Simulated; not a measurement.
Results of a calculation; reference values are marked as such.
Q: These are the eigenvalues of the occupied orbitals of an atom or ion with whole-number occupations (eV). Level of theory: Dirac Kohn-Sham, PBE, spin-unpolarised, spherical densities, finite nucleus; Fermi nuclear charge, rms radius of each element as measured or else 0.836 A^(1/3) + 0.57 fm (a radial shooting solver on a logarithmic mesh with Libxc functionals).

1s1/2: -161074.3
2s1/2: -31734.67
2p1/2: -30814.18
2p3/2: -23242.71
3s1/2: -8336.455
3p1/2: -7897.899
3p3/2: -6094.544
3d3/2: -5406.954
3d5/2: -5075.041
4s1/2: -2284.316
4p1/2: -2075.315
4p3/2: -1575.202
4d3/2: -1247.569
4d5/2: -1161.663
4f5/2: -730.1957
4f7/2: -705.6637
5s1/2: -546.1795
5p1/2: -456.7385
5p3/2: -321.6143
5d3/2: -191.0404
5d5/2: -171.3477
6s1/2: -82.1942
6p1/2: -53.8148
6p3/2: -31.3025
5f5/2: -24.0296
5f7/2: -20.7004
7s1/2: -6.1466
6d3/2: -3.2170
6d5/2: -2.1641

Which element is it, and in what charge state? The configuration may be excited. Open shells, if any, are shared by 2j + 1.

A: Z = 105, dubnium, charge 0: Db in [Rn] 5f14 6d4 7s1. The list shows which subshells hold electrons but not how many an open one holds; the 1s level, -5919.4 hartree, gives Z - s = 108.8 by -(Z - s)^2/2, which with screening and relativity narrows Z to a few neighbours, and the depths of the outer levels then fix element, charge and occupations together.

The calculation behind this took 0.31 s on one thread (processor not recorded).
